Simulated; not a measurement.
Input for Al2(mu-Br)2(H)4 (Al2Br2H4), SMILES [AlH2][Br].[AlH2][Br] (of the two monomers; the molecule is their bridged dimer), neutral, multiplicity 1, PBE/def2-TZVPD. Coordinates come from a PBE0-D3(BJ)/def2-SVP optimisation. The isomer is the one that the SMILES or the coordinates give; other isomers of the formula were not compared.

Input:
```yaml
crystal:
  periodic: [false, false, false]
  atoms:
    - {symbol: Al, position_ang: [1.70859607, -0.00000000, 0.01280516]}
    - {symbol: Al, position_ang: [-1.70859607, -0.00000000, 0.01280516]}
    - {symbol: Br, position_ang: [0.00000000, 1.78777906, -0.00593362]}
    - {symbol: H, position_ang: [2.41748706, 0.00000000, -1.39618873]}
    - {symbol: H, position_ang: [2.38561003, -0.00000000, 1.43739842]}
    - {symbol: Br, position_ang: [0.00000000, -1.78777906, -0.00593362]}
    - {symbol: H, position_ang: [-2.41748706, 0.00000000, -1.39618873]}
    - {symbol: H, position_ang: [-2.38561004, -0.00000000, 1.43739842]}
basis:
  gaussian:
    orbitals: def2-TZVPD
hamiltonian:
  xc: {name: PBE}
```

Program output:

```
WARN dft: RAYON_NUM_THREADS=2 ignored (pool sized by the plan → 2); use --threads N
Functional definition: PBE
integrals: 0.26 GiB planned
1572 factors; their error is unknown
mean field: 1.37 GiB planned
mean field evaluation 1: about -153325.1251 eV, gradient 2.4e1 eV
mean field evaluation 2: about -153326.0750 eV, gradient 1.7e1 eV
mean field evaluation 4: about -153327.0119 eV, gradient 9.6e-1 eV
mean field evaluation 8: about -153327.0130 eV, gradient 9.2e-3 eV
mean field -153327.00401273 eV, -5634.6634686916 hartree, gradient 5.1e-5 eV, S^2 0.000000; 0 other end points of the search recorded, 0 dependent functions left out
reference -153327.00407472 eV, -5634.6634709697 hartree; 50, 50 occupied and 186, 186 virtual orbitals, 1572 factors
Total energy: -153327.00407472 eV, -5634.6634709697 hartree
```

The calculation finished and met its thresholds.

Cost: roughly 12 core-seconds.
